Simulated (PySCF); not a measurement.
Species: C7H10O.
SMILES with atom numbers: `[CH2:1]=[CH:2]/[CH:3]=[C:4]1\[CH2:5][C@H:6]1[CH2:7][OH:8]` (hydrogens: H9, H10 on C1; H11 on C2; H12 on C3; H13, H14 on C5; H15 on C6; H16, H17 on C7; H18 on O8)

Method: PBE0-D3(BJ)/def2-SVP geometry optimisation, gas phase (PySCF); density fitting, grid level 1; the optimiser is geomeTRIC in internal coordinates, started from a GFN2-xTB structure.

Step 0: E = -9448.9933 eV
```
atom  x, y, z in Å  |  force x, y, z in eV/Å
C1      3.5861    0.7651   -0.0711    0.224   0.082  -0.006
C2      2.3641    0.6603    0.4385   -0.416  -0.207  -0.134
C3      1.2997   -0.1029   -0.1799    0.509   0.226   0.055
C4      0.0951   -0.2154    0.3466   -0.984  -0.274   0.320
C5     -0.8373    0.1274    1.4209    0.252  -0.181  -0.320
C6     -1.2618   -0.7610    0.2617    0.033   0.601  -0.431
C7     -2.2400   -0.2279   -0.7649   -0.481  -0.371   0.470
O8     -3.5748   -0.2607   -0.3140    0.073   0.050   0.068
H9      4.3594    1.3360    0.4127    0.416   0.339   0.310
H10     3.8546    0.2799   -0.9953    0.111  -0.300  -0.542
H11     2.1118    1.1527    1.3682   -0.068   0.255   0.438
H12     1.5310   -0.6011   -1.1138    0.042  -0.254  -0.400
H13    -1.2390    1.1310    1.4562   -0.251   0.494  -0.022
H14    -0.7074   -0.3204    2.3966    0.078  -0.263   0.455
H15    -1.3920   -1.8191    0.4731    0.021  -0.443   0.148
H16    -2.1378   -0.7979   -1.7016    0.173  -0.033  -0.221
H17    -2.0282    0.8228   -0.9754    0.189   0.235  -0.129
H18    -3.7922   -1.1622   -0.0515    0.078   0.042  -0.058
```

Task: Estimate the geometry and energy of step 1. (The exact step hangs on the optimiser's Hessian estimate; all steps are aligned on step 0, rigid shifts and turns removed.)

Result: E = -9449.0472 eV, largest force 0.198 eV/Å
```
atom  x, y, z in Å  |  force x, y, z in eV/Å
C1      3.5978    0.7971   -0.0705    0.061  -0.008  -0.050
C2      2.3624    0.6687    0.4326    0.004   0.068   0.114
C3      1.3049   -0.1136   -0.1786   -0.047  -0.091  -0.100
C4      0.0858   -0.2452    0.3454    0.045   0.039   0.004
C5     -0.8454    0.0926    1.4184   -0.017   0.067   0.062
C6     -1.2637   -0.7894    0.2444   -0.021  -0.155   0.045
C7     -2.2467   -0.2480   -0.7658    0.078   0.173  -0.056
O8     -3.5544   -0.1599   -0.2748   -0.029  -0.035  -0.020
H9      4.3619    1.3979    0.4295   -0.023  -0.011  -0.010
H10     3.8840    0.3009   -1.0044   -0.006   0.019   0.028
H11     2.1045    1.1770    1.3705    0.012  -0.021  -0.040
H12     1.5348   -0.6271   -1.1214   -0.009   0.029   0.035
H13    -1.2722    1.1035    1.4544    0.018  -0.031  -0.002
H14    -0.7176   -0.3718    2.4038   -0.006  -0.005  -0.041
H15    -1.3815   -1.8625    0.4673    0.006   0.062  -0.007
H16    -2.1843   -0.8506   -1.6952   -0.027  -0.004   0.022
H17    -1.9453    0.7790   -1.0378   -0.023  -0.080   0.005
H18    -3.8338   -1.0421   -0.0109   -0.017  -0.017   0.008
```

The energy changes by -0.0539 eV. The first-order estimate −F·Δx gives -0.1182 eV and the mean of the old and new forces, exact on a quadratic surface, -0.0534 eV. The step makes an angle of 79° with the force vector and moves no atom by more than 0.133 Å.

What follows is the cost of the whole optimisation. The run took 54 s on one thread of an Arm Neoverse V1, no GPU, shared host, and the process peaked at 0.64 GiB of memory.
